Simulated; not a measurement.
Results of a calculation; reference values are marked as such.
Cn I, configuration [Rn] 5f14 6d10 7s2 (a chosen configuration; the ground configuration is not known).

Code: a radial shooting solver on a logarithmic mesh with Libxc functionals. Model: scalar-relativistic Kohn-Sham, XLYP, spin-unpolarised, spherical densities, point nucleus.

Energy parts (Ry):
| part | energy |
|---|---|
| total | -94147.9054 |
| kinetic | 127170.1500 |
| electron-nucleus | -253397.8873 |
| Hartree | 33457.2446 |
| exchange-correlation | -1377.4127 |

Orbitals (lengths in bohr, moments of r in powers of bohr; r(max) is where P^2 peaks; r(90%) holds 90 % of the orbital's charge):
orbital,occ.,eigenvalue (Ry),<1/r>,r(max),<r>,r(90%)
1s,2,-14245.80,192.6,0.005187,0.009711,0.0186
2s,2,-2901.176,45.25,0.03401,0.04088,0.0648
2p,6,-2159.569,31.38,0.03185,0.04156,0.0685
3s,2,-776.4095,16.00,0.09874,0.1070,0.158
3p,6,-579.0831,12.28,0.1080,0.1173,0.176
3d,10,-463.2440,11.04,0.08951,0.1083,0.167
4s,2,-221.2604,6.962,0.2192,0.2284,0.327
4p,6,-157.6328,5.580,0.2468,0.2578,0.371
4d,10,-113.5687,4.989,0.2496,0.2663,0.392
4f,14,-72.65109,4.628,0.2103,0.2528,0.384
5s,2,-57.06727,3.287,0.4371,0.4510,0.634
5p,6,-35.96774,2.658,0.5034,0.5247,0.742
5d,10,-19.94566,2.268,0.5538,0.5922,0.852
6s,2,-10.09652,1.489,0.8671,0.9222,1.30
5f,14,-5.30536,1.828,0.6128,0.7098,1.07
6p,6,-4.47810,1.129,1.061,1.166,1.66
7s,2,-0.68887,0.5201,2.058,2.457,3.64
6d,10,-0.58028,0.7427,1.392,1.759,2.70

The highest occupied level is 6d at -7.895 eV. The density falls to 0.001 e/bohr^3 at r = 4.32 bohr. Summed over all electrons, <r^2> = 78.49 bohr^2, which gives a Langevin (diamagnetic) susceptibility term of -62.2 x 10^-6 cm^3/mol.

Timing: the run behind this needed 0.22 s (wall time) on one thread (processor not recorded).
